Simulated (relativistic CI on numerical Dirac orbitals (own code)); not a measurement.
# Line list: Electric-dipole lines, Lv⁶⁶⁺

Computed by Dirac-Coulomb-Breit CI, separate exchange-only KLI orbitals for each configuration, model QED (radiative potential, 1s self-energy scaled to tabulated hydrogen-like ionisation energies up to Z = 110 and extrapolated), unscaled Slater integrals (own radial code, finite nucleus).

CI space (outside the closed core [Ar] 3d10): 4s2 4p6 4d10 4f4, 4s2 4p6 4d9 4f5, 4s2 4p6 4d10 4f3 5s, 4s2 4p5 4d10 4f5, 4s2 4p6 4d10 4f2 5s2, 4s2 4p6 4d10 4f3 5p, 4s2 4p6 4d9 4f4 5s, 4s 4p6 4d10 4f5, 4s2 4p6 4d10 4f2 5s 5p, 4s2 4p6 4d9 4f3 5s2, 4s2 4p6 4d10 4f3 5d, 4s2 4p6 4d10 4f2 5s 5d, 4s2 4p6 4d10 4f2 5p2, 4s2 4p6 4d10 4f3 5f, 4s2 4p6 4d10 4f3 5g, 4s2 4p6 4d10 4f2 5p 5d, 4p6 4d10 4f6, 4s2 4p6 4d10 4f3 6s, 4s2 4p5 4d10 4f3 5s2, 4s2 4p6 4d10 4f3 6d. Levels of other configurations are missing.

```csv
λ vac (nm),Lower,Upper,A (s⁻¹),gf,Branching (%)
2.2193,4s2 4p6 4d10 4f4 3F_2 [2],4s2 4p6 4d9 4f5 3D°_1 [360],1.80e+12,3.98e-01,31.1
2.2568,4s2 4p6 4d10 4f4 3H_4 [1],4s2 4p6 4d9 4f5 3G°_3 [273],6.16e+11,3.29e-01,10.6
2.2805,4s2 4p6 4d10 4f4 3F_2 [2],4s2 4p6 4d9 4f5 3D°_3 [289],3.06e+11,1.67e-01,76.8
2.2813,4s2 4p6 4d10 4f4 3F_2 [2],4s2 4p6 4d9 4f5 3G°_3 [287],5.68e+11,3.10e-01,84.6
2.2907,4s2 4p6 4d10 4f4 3F_2 [2],4s2 4p6 4d9 4f5 3G°_3 [273],5.19e+12,2.86e+00,89.2
2.2952,4s2 4p6 4d10 4f4 3P_0 [3],4s2 4p6 4d9 4f5 3D°_1 [360],3.88e+12,9.20e-01,67.3
2.3039,4s2 4p6 4d10 4f4 3P_0 [3],4s2 4p6 4d9 4f5 3D°_1 [346],9.46e+11,2.26e-01,67.4
2.3079,4s2 4p6 4d10 4f4 3H_4 [1],4s2 4p6 4d9 4f5 3H°_4 [201],2.55e+12,1.83e+00,99.7
2.3080,4s2 4p6 4d10 4f4 3H_4 [1],4s2 4p6 4d9 4f5 3I°_5 [199],6.74e+12,5.92e+00,99.9
2.3103,4s2 4p6 4d10 4f4 3H_4 [1],4s2 4p6 4d9 4f5 5D°_4 [195],1.98e+12,1.42e+00,99.2
2.3173,4s2 4p6 4d10 4f4 3H_4 [1],4s2 4p6 4d9 4f5 3F°_4 [190],9.29e+11,6.73e-01,99.6
2.3202,4s2 4p6 4d10 4f4 3H_4 [1],4s2 4p6 4d9 4f5 5I°_5 [187],1.72e+11,1.53e-01,92.7
2.3373,4s2 4p6 4d10 4f4 3F_2 [2],4s2 4p6 4d9 4f5 5D°_1 [208],1.18e+12,2.90e-01,89.7
2.3413,4s2 4p6 4d10 4f4 3F_2 [2],4s2 4p6 4d9 4f5 3D°_1 [203],2.09e+12,5.16e-01,87.4
2.3463,4s2 4p6 4d10 4f4 5I_5 [4],4s2 4p6 4d9 4f5 3H°_4 [400],2.48e+11,1.84e-01,52.8
2.3497,4s2 4p6 4d10 4f4 5I_5 [4],4s2 4p6 4d9 4f5 3G°_4 [396],3.07e+11,2.29e-01,41.1
2.3539,4s2 4p6 4d10 4f4 3F_2 [2],4s2 4p6 4d9 4f5 3F°_2 [189],3.24e+12,1.35e+00,99.8
2.3717,4s2 4p6 4d10 4f4 5I_5 [4],4s2 4p6 4d9 4f5 3H°_5 [379],5.36e+11,4.98e-01,56.2
2.3728,4s2 4p6 4d10 4f4 3H_4 [1],4s2 4p6 4d9 4f5 3G°_3 [178],2.52e+12,1.49e+00,90.1
2.3740,4s2 4p6 4d10 4f4 5I_5 [4],4s2 4p6 4d9 4f5 3H°_6 [374],2.52e+11,2.77e-01,74.2
2.3743,4s2 4p6 4d10 4f4 5I_4 [5],4s2 4p6 4d9 4f5 3G°_3 [392],5.64e+11,3.34e-01,47.0
2.3775,4s2 4p6 4d10 4f4 5I_5 [4],4s2 4p6 4d9 4f5 3H°_5 [370],2.60e+11,2.43e-01,35.7
2.3859,4s2 4p6 4d10 4f4 5I_5 [4],4s2 4p6 4d9 4f5 3I°_6 [362],1.14e+12,1.26e+00,77.7
2.3886,4s2 4p6 4d10 4f4 5I_5 [4],4s2 4p6 4d9 4f5 3H°_4 [359],2.13e+11,1.64e-01,45.1
2.3887,4s2 4p6 4d10 4f4 5I_5 [4],4s2 4p6 4d9 4f5 3I°_5 [358],1.67e+11,1.57e-01,46.2
2.3907,4s2 4p6 4d10 4f4 3L_7 [8],4s2 4p6 4d9 4f5 3K°_8 [393],4.19e+11,6.11e-01,80.9
2.3917,4s2 4p6 4d10 4f4 5I_4 [5],4s2 4p6 4d9 4f5 3H°_5 [379],3.17e+11,2.99e-01,33.3
2.3921,4s2 4p6 4d10 4f4 5F_1 [6],4s2 4p6 4d9 4f5 3D°_1 [388],8.49e+11,2.19e-01,66.8
2.3936,4s2 4p6 4d10 4f4 5I_5 [4],4s2 4p6 4d9 4f5 3H°_4 [352],5.47e+11,4.23e-01,44.0
2.3946,4s2 4p6 4d10 4f4 5I_5 [4],4s2 4p6 4d9 4f5 3H°_6 [350],3.01e+11,3.36e-01,80.6
2.3953,4s2 4p6 4d10 4f4 3F_2 [2],4s2 4p6 4d9 4f5 3D°_2 [180],3.16e+11,1.36e-01,99.1
2.3976,4s2 4p6 4d10 4f4 5I_4 [5],4s2 4p6 4d9 4f5 3H°_5 [370],3.08e+11,2.92e-01,42.3
2.4000,4s2 4p6 4d10 4f4 3K_6 [7],4s2 4p6 4d9 4f5 3I°_7 [384],2.16e+11,2.80e-01,58.1
2.4007,4s2 4p6 4d10 4f4 5I_4 [5],4s2 4p6 4d9 4f5 3G°_3 [366],4.32e+11,2.61e-01,36.0
2.4047,4s2 4p6 4d10 4f4 3K_6 [7],4s2 4p6 4d9 4f5 3I°_7 [380],6.36e+11,8.27e-01,62.2
2.4077,4s2 4p6 4d10 4f4 3L_7 [8],4s2 4p6 4d9 4f5 3I°_7 [380],2.34e+11,3.05e-01,22.9
2.4103,4s2 4p6 4d10 4f4 3F_2 [2],4s2 4p6 4d9 4f5 3G°_3 [178],2.73e+11,1.67e-01,9.8
2.4112,4s2 4p6 4d10 4f4 3M_8 [9],4s2 4p6 4d9 4f5 3L°_9 [377],5.79e+11,9.58e-01,99.5
2.4114,4s2 4p6 4d10 4f4 3K_6 [7],4s2 4p6 4d9 4f5 3I°_7 [371],2.91e+11,3.80e-01,60.6
2.4139,4s2 4p6 4d10 4f4 5I_4 [5],4s2 4p6 4d9 4f5 3H°_4 [352],3.01e+11,2.36e-01,24.2
2.4139,4s2 4p6 4d10 4f4 3L_7 [8],4s2 4p6 4d9 4f5 3K°_8 [372],3.87e+11,5.75e-01,66.4
2.4160,4s2 4p6 4d10 4f4 3M_8 [9],4s2 4p6 4d9 4f5 3K°_8 [372],1.90e+11,2.82e-01,32.5
2.4204,4s2 4p6 4d10 4f4 3K_6 [7],4s2 4p6 4d9 4f5 3I°_6 [362],2.12e+11,2.42e-01,14.4
2.4289,4s2 4p6 4d10 4f4 3I_5 [14],4s2 4p6 4d9 4f5 3H°_6 [389],2.84e+11,3.26e-01,68.4
2.4488,4s2 4p6 4d10 4f4 3F_4 [15],4s2 4p6 4d9 4f5 3G°_5 [394],2.98e+11,2.95e-01,65.9
```

Terms are leading LS components. Brackets give the number of a level in order of energy, since labels repeat. The list gives strong lines, with weight on those to low levels, without lines whose two gauges differ by over a factor of 2.5, among the lowest 400 of 9864 levels, so that lines to higher ones, which can be the strongest, are missing. Levels whose partners in the same complex of configurations lie outside the list can be far off, and so can their lines. Rates are taken at the computed energies, electric ones in the length gauge.

At this charge energies of transitions that change n are usually good to better than 1 %, and those within a shell (Δn = 0) to a few per cent.

LS names give the leading component of a level, which can be under half, so a name can repeat, a term be missing and a line seem to break the LS rules.

Timing: the calculation behind this took 23 s on one thread (processor not recorded).
